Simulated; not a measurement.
Species: tellurium atom, Te (charge 0, triplet).

Wanted: ionisation energy to the quartet, in eV. Set-up: UHF or UKS for open shells; STO-3G and 3-21G all-electron and non-relativistic; no spin-orbit coupling; def2 sets with scalar-relativistic core potentials past Kr; each state is the SCF solution reached for its charge and spin.

```json
[
 {"species": "charge 1, quartet", "coefficient": "+1", "E at B3LYP/STO-3G, Eh": "-6548.92907", "E at wB97X-V/def2-TZVPD, Eh": "-267.63786"},
 {"species": "charge 0, triplet", "coefficient": "-1", "E at B3LYP/STO-3G, Eh": "-6549.18397", "E at wB97X-V/def2-TZVPD, Eh": "-267.96418"}
]
```

 1 Eh = 27.2114 eV.

Q: Work the quantity out at each level.

A: 
- B3LYP/STO-3G: the sum of coefficient times E is 0.25490 Eh, or 6.936 eV. Result: 6.94 eV.
- wB97X-V/def2-TZVPD: the sum of coefficient times E is 0.32632 Eh, or 8.880 eV. Result: 8.88 eV.

The program is a first-principles code.
